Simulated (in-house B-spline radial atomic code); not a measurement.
Atomic self-consistent-field run: the rutherfordium ion Rf⁺ (with a hole in an inner shell). Level of theory: Dirac-Kohn-Sham PBE0, spherical fractional occupations, Fermi nucleus of rms radius 5.95324 fm; calculated with an all-electron radial atomic-structure program (B-spline basis).

In the input, a minus or plus after the letter marks the j = l - 1/2 or j = l + 1/2 subshell.

Command:
```bash
python run_scf.py task.json out
```
Settings (nuclear radius in fm, mass in u):
```
Z                104
configuration    1s2 2s2 2p6 3s2 3p6 3d10 4s2 4p6 4d10 4f14 5s2 5p6 5d10 5f14 6s2 6p-1 6p+4 6d2 7s2
hamiltonian      dirac
method           pbe0
spin_polarised   False
nucleus          fermi
rms_radius       5.95324
atomic_mass      267.12179
speed_of_light   137.035999084
```

Output (hartree, bohr):
```
 radial grid: 80 intervals, B-splines of order 8, outer radius 60 bohr

 iter        energy (Eh)    residual
    1      -38702.988336    2.69e+00
    2      -38706.249591    3.20e-01
    3      -38707.328416    8.77e-02
    4      -38707.398987    3.94e-02
    5      -38707.398756    1.49e-02
    6      -38707.401123    9.42e-03
    7      -38707.404015    1.58e-03
    8      -38707.404099    5.22e-05
    9      -38707.404099    5.80e-06
   10      -38707.404099    1.12e-07

 total energy                    -38707.40410
 kinetic                           51331.9930
 electron-nucleus                -103542.4161
 Hartree                           14104.6327
 exact exchange                     -146.0786
 exchange-correlation               -455.5352

 first-order corrections (not in the total)
   Gaunt                            66.4405
   retardation                      -6.8712
   frequency dependence             -1.8031
   self-energy                      59.3523
   Uehling                         -18.2765
   Wichmann-Kroll                    1.0977
   recoil                            0.0417

 orbital      occ     eigenvalue          <r>       <r^2>       <1/r>       r_max    small
 1s1/2      2.000     -5783.3198    0.0112467 0.000181398     155.784    0.006358  1.71e-01
 2s1/2      2.000     -1136.9774    0.0462493  0.00261227     40.6757     0.03977  4.13e-02
 2p1/2      2.000     -1102.7982    0.0366348  0.00173701     40.8411     0.02714  4.17e-02
 2p3/2      4.000      -838.4493    0.0486379  0.00288839     26.3081     0.03777  3.32e-02
 3s1/2      2.000      -299.0790      0.12138   0.0170446     14.5258      0.1133  1.44e-02
 3p1/2      2.000      -282.9707      0.11302   0.0150681     14.4762      0.1039  1.44e-02
 3p3/2      4.000      -220.0206     0.134417    0.021053     10.6124      0.1246  1.19e-02
 3d3/2      4.000      -194.9017      0.11509   0.0155569     10.5103     0.09489  1.18e-02
 3d5/2      6.000      -183.2266     0.121142   0.0171083     9.84604      0.1002  1.12e-02
 4s1/2      2.000       -82.3095     0.261222   0.0772368     6.21761       0.251  5.48e-03
 4p1/2      2.000       -74.6705     0.257571   0.0757347     6.11853      0.2458  5.39e-03
 4p3/2      4.000       -57.2386     0.297413    0.100533     4.80812      0.2844  4.43e-03
 4d3/2      4.000       -45.2683     0.290153   0.0969799     4.63559      0.2707  4.20e-03
 4d5/2      6.000       -42.2481     0.301336    0.104366     4.40044      0.2812  3.99e-03
 4f5/2      6.000       -26.4831     0.282441   0.0924321     4.16938      0.2329  3.64e-03
 4f7/2      8.000       -25.6276     0.287728   0.0957704     4.08134      0.2374  3.55e-03
 5s1/2      2.000       -20.0222      0.52705    0.310839     2.83253       0.507  1.95e-03
 5p1/2      2.000       -16.7587     0.540515    0.328418       2.722      0.5153  1.84e-03
 5p3/2      4.000       -12.1072     0.622679    0.435393     2.21854      0.5905  1.47e-03
 5d3/2      4.000        -7.3293     0.673601    0.515166     2.00198      0.6199  1.24e-03
 5d5/2      6.000        -6.6465     0.701219    0.558235     1.90485       0.643  1.15e-03
 5f5/2      6.000        -1.2575     0.913414    0.995567      1.4416      0.7338  7.02e-04
 5f7/2      8.000        -1.1474     0.940831     1.05936     1.39892      0.7496  6.67e-04
 6s1/2      2.000        -3.3921      1.14029     1.45262     1.19627       1.049  4.96e-04
 6p1/2      1.000        -2.2712      1.25251     1.76361     1.07551       1.125  4.09e-04
 6p3/2      4.000        -1.5527      1.50811     2.56096    0.859014       1.332  2.80e-04
 6d3/2      0.800        -0.3899       2.2761      6.0758    0.564401       1.775  1.18e-04
 6d5/2      1.200        -0.3533      2.41945     6.86829    0.528653       1.882  1.03e-04
 7s1/2      2.000        -0.5136      2.95929     9.81393    0.426946       2.604  7.08e-05
```

Cost of the run: 1.8 s on 1 thread of Arm Neoverse V2, on a shared host.

For the Dirac Hamiltonian the kinetic term is c α·p + (β - 1)c².

Caution: exact exchange at fractional occupations of open shells leaves self-interaction of up to several eV.
